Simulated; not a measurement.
Fe16+, configuration [Ne] (the NIST ground configuration). Method: Dirac Kohn-Sham, BLYP, spin-unpolarised, spherical densities, finite nucleus; Fermi nuclear charge, rms radius 3.7377 fm; computed with a radial shooting solver on a logarithmic mesh with Libxc functionals.

Normalised radial functions P(r) = r R(r) (large component), r in bohr:

r,2s1/2,2p3/2,3p1/2
0.00303,0.2372,0.0049,0.0034
0.003389,0.2623,0.0061,0.0041
0.003761,0.2876,0.0074,0.0049
0.004207,0.3172,0.0092,0.0059
0.004705,0.3493,0.0115,0.0072
0.005263,0.3841,0.0143,0.0087
0.005886,0.4215,0.0177,0.0106
0.006584,0.4616,0.0219,0.0129
0.007364,0.5043,0.0271,0.0158
0.008237,0.5496,0.0335,0.0192
0.009213,0.5970,0.0413,0.0234
0.01031,0.6464,0.0509,0.0285
0.01143,0.6934,0.0617,0.0342
0.01279,0.7448,0.0758,0.0416
0.01431,0.7959,0.0929,0.0505
0.016,0.8456,0.1136,0.0612
0.0179,0.8924,0.1386,0.0740
0.02002,0.9346,0.1686,0.0894
0.02239,0.9700,0.2045,0.1077
0.02504,0.9960,0.2472,0.1292
0.02801,1.0099,0.2976,0.1546
0.03133,1.0083,0.3567,0.1842
0.03505,0.9879,0.4256,0.2183
0.03889,0.9489,0.4991,0.2545
0.04349,0.8820,0.5891,0.2984
0.04865,0.7859,0.6909,0.3475
0.05441,0.6579,0.8046,0.4015
0.06086,0.4961,0.9296,0.4597
0.06808,0.3000,1.0646,0.5211
0.07614,0.0710,1.2076,0.5838
0.08517,-0.1873,1.3552,0.6453
0.09526,-0.4687,1.5030,0.7023
0.1066,-0.7642,1.6455,0.7506
0.1182,-1.0406,1.7671,0.7831
0.1322,-1.3272,1.8793,0.7995
0.1479,-1.5866,1.9643,0.7903
0.1654,-1.8021,2.0142,0.7492
0.1851,-1.9585,2.0221,0.6708
0.207,-2.0433,1.9833,0.5507
0.2315,-2.0490,1.8959,0.3873
0.259,-1.9746,1.7616,0.1823
0.2896,-1.8264,1.5863,-0.0580
0.324,-1.6179,1.3795,-0.3228
0.3624,-1.3686,1.1542,-0.5959
0.4021,-1.1206,0.9411,-0.8393
0.4497,-0.8575,0.7214,-1.0693
0.503,-0.6186,0.5245,-1.2446
0.5626,-0.4181,0.3594,-1.3473
0.6293,-0.2631,0.2307,-1.3677
0.7039,-0.1531,0.1377,-1.3060
0.7873,-0.0818,0.0760,-1.1727
0.8806,-0.0397,0.0383,-0.9842
0.985,-0.0173,0.0174,-0.7608
1.102,-0.0066,0.0070,-0.5358
1.222,-0.0024,0.0027,-0.3567
1.367,-0.0007,0.0008,-0.2098
1.529,-0.0002,0.0002,-0.1111
1.711,0.0000,0.0000,-0.0523
1.913,0.0000,0.0000,-0.0217
2.14,0.0000,0.0000,-0.0078

2s1/2: eigenvalue -1335.8 eV, 1 radial node at r = 0.0786 bohr, <r> = 0.262 bohr, 90 % of the charge inside 0.405 bohr. 2p3/2: eigenvalue -1215.7 eV, 0 radial nodes, <r> = 0.231 bohr, 90 % of the charge inside 0.377 bohr. 3p1/2 (empty): eigenvalue -478.59 eV, 1 radial node at r = 0.282 bohr, <r> = 0.657 bohr, 90 % of the charge inside 0.968 bohr.

Timing: the run behind this took 0.05 s of wall time on one thread (processor not recorded).
